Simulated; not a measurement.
Reactions of `C#CBN`.

Calculated with an electronic-structure code (gas phase, PBE0-D4/def2-TZVP geometries, no zero-point term in ΔE). CCSD(T)/CBS is the MP2 limit (def2-TZVPP, def2-QZVPP) plus CCSD(T) − MP2 in def2-TZVPP, frozen cores. This one scheme is used for every species. Functionals use def2-TZVPP. B3LYP here is the variant with VWN-RPA as its local correlation; programs differ in this. For Ga outer-core shells are correlated without core-valence functions, which leaves a few kJ/mol of doubt a bond. Scalar relativity is left out up to krypton. Each species was taken in one conformer, which may not be the lowest.

| reaction | CCSD(T)/CBS(def2) (eV) |
| --- | --- |
| `C#CBN` + NH₃ → `C#CN` + `BN` | 1.18 |
| `C#CBN` + `[SiH3][SiH2]Cl` → `NB[SiH2]Cl` + `C#C[SiH3]` | ? |
| `C#CBN` + H–F → `NBF` + acetylene | ? |
| `C#CBN` + `C=N[CH2][GaH][OH]` → `C#CBN=C` + `N[CH2][GaH][OH]` | 0.87 |
| `C#CBN` + `C[SiH2][Al]([F])[F]` → `C#CB[SiH2]C` + `[NH2][Al]([F])[F]` | 0.73 |
| `C#CBN` + H₂O → `C#CO` + `BN` | 1.60 |

Fill in the missing values. (An estimate is asked.)

The program gave: `C#CBN` + `[SiH3][SiH2]Cl` → `NB[SiH2]Cl` + `C#C[SiH3]`: +0.29 eV; `C#CBN` + H–F → `NBF` + acetylene: -0.84 eV.

Largest T1 diagnostic: 0.016, for `C#CBN=C`.

Wall times of runs on species here (2 to 12 atoms): PBE0-D4/def2-TZVPP single point (18 runs), 0.15 to 4.7 s each; MP2/def2-QZVPP single point (10 runs), 4.9 to 42 s each. They ran on 2 to 4 threads of various AMD EPYC, Arm Neoverse and Intel Xeon processors (where recorded). Some hosts were shared, and the program was a development build.
